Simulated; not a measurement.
Results of a calculation; reference values are marked as such.
All-electron atom: the radon ion Rn6+ in [Hg] (the NIST ground configuration).

Code: a radial shooting solver on a logarithmic mesh with Libxc functionals. Model: Dirac Kohn-Sham, exchange-only PBE, spin-unpolarised, spherical densities, finite nucleus; Fermi nuclear charge, rms radius 5.6915 fm.

Energy parts (eV):
| part | energy |
|---|---|
| total | -642163.15 |
| kinetic | 760866.61 |
| electron-nucleus | -1630550.88 |
| Hartree | 238865.81 |
| exchange | -11344.70 |

Orbitals (lengths in bohr, moments of r in powers of bohr; r(90%) holds 90 % of the orbital's charge):
| orbital | occ. | eigenvalue (eV) | <r^4> | r(90%) | <r> | <r^2> |
|---|---|---|---|---|---|---|
| 1s1/2 | 2 | -98427.54 | 2.787e-07 | 0.0277 | 0.01505 | 0.0003154 |
| 2s1/2 | 2 | -17964.71 | 0.00003909 | 0.0985 | 0.06253 | 0.004698 |
| 2p1/2 | 2 | -17296.99 | 0.00002274 | 0.0857 | 0.05102 | 0.003278 |
| 2p3/2 | 4 | -14546.33 | 0.00003891 | 0.0982 | 0.06045 | 0.004452 |
| 3s1/2 | 2 | -4457.485 | 0.001400 | 0.240 | 0.1626 | 0.03039 |
| 3p1/2 | 2 | -4152.284 | 0.001201 | 0.231 | 0.1532 | 0.02747 |
| 3p3/2 | 4 | -3530.175 | 0.001780 | 0.255 | 0.1703 | 0.03371 |
| 3d3/2 | 4 | -3031.093 | 0.001149 | 0.229 | 0.1475 | 0.02553 |
| 3d5/2 | 6 | -2900.816 | 0.001290 | 0.236 | 0.1526 | 0.02721 |
| 4s1/2 | 2 | -1114.999 | 0.02968 | 0.511 | 0.3565 | 0.1436 |
| 4p1/2 | 2 | -980.0619 | 0.03080 | 0.517 | 0.3563 | 0.1446 |
| 4p3/2 | 4 | -823.6405 | 0.04450 | 0.566 | 0.3915 | 0.1742 |
| 4d3/2 | 4 | -604.3756 | 0.04923 | 0.583 | 0.3923 | 0.1776 |
| 4d5/2 | 6 | -575.2233 | 0.05474 | 0.599 | 0.4033 | 0.1874 |
| 4f5/2 | 6 | -288.9836 | 0.06985 | 0.634 | 0.4041 | 0.1934 |
| 4f7/2 | 8 | -281.9344 | 0.07378 | 0.643 | 0.4099 | 0.1989 |
| 5s1/2 | 2 | -269.3176 | 0.6192 | 1.09 | 0.7687 | 0.6610 |
| 5p1/2 | 2 | -220.2688 | 0.7852 | 1.16 | 0.8096 | 0.7367 |
| 5p3/2 | 4 | -187.3579 | 1.157 | 1.28 | 0.8920 | 0.8938 |
| 5d3/2 | 4 | -116.4626 | 2.321 | 1.52 | 1.039 | 1.229 |
| 5d5/2 | 6 | -111.8891 | 2.606 | 1.57 | 1.070 | 1.302 |
| 6s1/2 | 2 | -83.9576 | 14.10 | 2.38 | 1.693 | 3.182 |

The highest occupied level is 6s1/2 at -83.958 eV. The density falls to 0.001 e/bohr^3 at r = 3.00 bohr. The electron density at the nucleus is 3.76e+06 e/bohr^3. Summed over all electrons, <r^2> = 31.87 bohr^2, which gives a Langevin (diamagnetic) susceptibility term of -25.2 x 10^-6 cm^3/mol.

Cost: the calculation behind this took 0.14 s on one thread (processor not recorded).
